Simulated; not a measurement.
Reactions of `[CH3][GeH2][C]#N`.

Isolated molecules relaxed with PBE0-D4/def2-TZVP; ΔE leaves out vibrations. CBS: MP2 limit from def2 TZ/QZ plus the TZ coupled-cluster correction, frozen cores. This one scheme is used for every species, atoms too. Functionals use def2-TZVPP. B3LYP here is the variant with VWN-RPA as its local correlation; programs differ in this. No spin–orbit coupling; open shells (•) take unrestricted orbitals. Spin–orbit coupling would lower the free atoms: a little for C, Cl; clearly for Ge. For Ge, Se outer-core shells are correlated without core-valence functions, so the limit isn't a true one: a few kJ/mol of doubt a bond, and 10 to 20 or more in all where bonds break to atoms. Scalar relativity is left out up to krypton. One conformer a species, not always the lowest.

```
                                                       reaction  MP2/CBS(def2) (kJ/mol)  PBE0-D4 (kJ/mol)  B3LYP-D4 (kJ/mol)  CCSD(T)/CBS(def2) (kJ/mol)
              `[CH3][GeH2][C]#N` + H• → `[CH3][GeH][C]#N`• + H₂                     -59               -77                -93                         -77
          `[CH3][GeH2][C]#N` + `C#N` → `N#[C][GeH2][C]#N` + CH₄                     -18               -18                -21                         -17
     `[CH3][GeH2][C]#N` + `C[SeH]` → `[CH3][GeH2][Se]C` + `C#N`                     -35               -32                -31                         -31
            `[CH3][GeH2][C]#N` + Cl• → `[CH3][GeH][C]#N`• + HCl                     -71               -79                -71                         -67
             `[CH3][GeH2][C]#N` + H₂S → `N#[C][GeH2][SH]` + CH₄                     -54               -56                -56                         -50
        `[CH3][GeH2][C]#N` + `OCCO` → `N#[C][GeH3]` + `CC(O)CO`                      21                20                 20                          19
`[CH3][GeH2][C]#N` + `COCOC=O` → `[CH3][GeH2][O]C=O` + `COCC#N`                     -53               -51                -52                         -49
                   `[CH3][GeH2][C]#N` → `[CH3][GeH][C]#N`• + H•                     382               360                368                         383
                    `[CH3][GeH2][C]#N` → 2 C• + Ge• + 5 H• + N•                    3419              3358               3361                        3369
                 `[CH3][GeH2][C]#N` → `[CH3]`• + `N#[C][GeH2]`•                     389               348                338                         365
```

Largest T1 diagnostic: 0.020, for `N#[C][GeH2]`•.

Wall times of runs on species here (2 to 13 atoms): PBE0-D4/def2-TZVPP single point (19 runs), 0.05 to 8.5 s each on 2 to 4 threads; B3LYP-D4/def2-TZVPP single point (19 runs), 0.1 to 13 s each on 2 to 4 threads; CCSD(T)/def2-TZVPP single point (19 runs), 0.1 s to 5.6 min each on 2 to 4 threads, plus one NVIDIA H100 GPU for 3 of the runs; PBE0-D4/def2-TZVP relaxation (19 runs), 0.15 to 60 s each on 2 to 4 threads; PBE0-D4/def2-TZVP vibrational analysis (18 runs), 0.15 s to 7.1 min each on 2 to 4 threads. They ran on various AMD EPYC, Arm Neoverse and Intel Xeon processors (where recorded). Some hosts and some GPUs were shared with other jobs. The program was a development build.
